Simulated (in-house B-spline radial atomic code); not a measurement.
A run on Ac⁻ that did not converge. Method: scalar-relativistic (X2C) BHandHLYP, spin-polarised, spherical fractional occupations, exact exchange averaged over the configuration, Fermi nucleus of rms radius 5.66974 fm; computed with a B-spline radial code for spherical atoms.

Command:
```bash
python run_scf.py task.json out
```
Settings (nuclear radius in fm, mass in u):
```
Z                89
configuration    [Rn] 6d2 7s2
hamiltonian      x2c
method           bhandhlyp
spin_polarised   True
nucleus          fermi
rms_radius       5.66974
atomic_mass      227.02775
speed_of_light   137.035999084
exact_exchange   averaged over the configuration
```

First and last ten iterations of the last attempt (damped for 15 steps, keeping 80 % of the old Fock matrix, then DIIS):
```
 iter        energy (Eh)    residual
    1      -25709.737516    1.25e+00
    2      -25710.977561    1.04e-01
    3      -25711.191402    7.69e-02
    4      -25711.311921    5.69e-02
    5      -25711.378698    4.23e-02
    6      -25711.414761    3.15e-02
    7      -25711.433544    2.35e-02
    8      -25711.245639    2.46e-02
    9      -25711.423701    1.32e-02
   10      -25711.437207    1.03e-02
  111      -25710.628208    5.25e-02
  112      -25710.600069    5.81e-02
  113      -25710.586540    6.08e-02
  114      -25710.592660    5.96e-02
  115      -25710.556401    6.62e-02
  116      -25710.542151    6.86e-02
  117      -25710.544558    6.83e-02
  118      -25710.344980    9.82e-02
  119      -25711.444949    5.34e-03
  120      -25711.445105    5.15e-03
 not converged after 120 iterations
```

The smallest residual met was 4.6e-03; the threshold is about 9e-07. No energy from this run should be used. Time taken, with all properties: 6.1 s on 1 thread of Intel(R) Xeon(R) 6975P-C (shared host).
